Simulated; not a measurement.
The numbers below are computed, except where a source is named.
N2+, 5 electrons, occupied as [He] 2s2 2p1 (the NIST ground configuration). Level of theory: Dirac Kohn-Sham, PBEsol, spin-unpolarised, spherical densities, point nucleus; open shells fill j = l - 1/2 first (a radial shooting solver on a logarithmic mesh with Libxc functionals).

X-ray form factor f0, the Fourier transform of the density (f0(0) = 5):

sin(theta)/lambda (1/angstrom),f0 (electrons)
0.05,4.909
0.1,4.654
0.15,4.279
0.2,3.842
0.25,3.397
0.3,2.984
0.4,2.336
0.5,1.928
0.6,1.690
0.8,1.442
1,1.269
1.25,1.054
1.5,0.851
2,0.530

The calculation behind this took 0.04 s on one thread (processor not recorded).
